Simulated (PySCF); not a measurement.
## Computed properties of CH2GaNO, SMILES O=C=[N][GaH2]

Ga(H)2(NCO) (CH₂GaNO), SMILES O=C=[N][GaH2]. Geometry: ωB97X-D3(BJ)/def2-SVP. One conformer was computed; it need not be the lowest. All values are computed for the isolated molecule unless a solvent is named; none is compared with measurement here.

**Structure.** The optimised structure has C2v symmetry. All 12 harmonic modes at ωB97X-D3(BJ)/def2-SVP (PySCF) are real, so it is a minimum. With heavy atoms numbered as in [GaH2:1][N:4]=[C:5]=[O:6], the shortest bond between them is C5–O6 at 1.173 Å and the longest Ga1–N4 at 1.830 Å.

**Vibrations.** The strongest infrared lines (harmonic, unscaled, degenerate partners summed) lie at 2446 cm⁻¹ (1645 km/mol, C 70 %, N 19 %, O 11 %), 2059 cm⁻¹ (219 km/mol, H 98 %), 766 cm⁻¹ (179 km/mol, H 98 %). The softest mode is at 53 cm⁻¹ and the zero-point energy is 17.0 kcal/mol.

**Electronic structure.** HF/def2-TZVPD (PySCF) places the frontier levels at -11.37 and 0.78 eV, a gap of 12.15 eV, and gives a dipole moment of 3.41 D and a mean polarisability of 46.0 bohr³.

**Excitations.** TDDFT-ωB97X/def2-SVPD (PySCF) has S1 at 5.14 eV (241 nm, f = 0.000, dark); the most intense of the 10 singlets computed lies at 8.45 eV (f = 0.27). T1 (TDA) is at 4.96 eV. No vertical singlet excitation falls in the visible range (under 3.1 eV).

**NMR.** GIAO shifts at HF/pcSseg-1 (PySCF) (non-relativistic, atoms alike by connectivity averaged): ¹³C at 142.3 ppm against TMS; ¹H at 5.0 ppm against TMS.
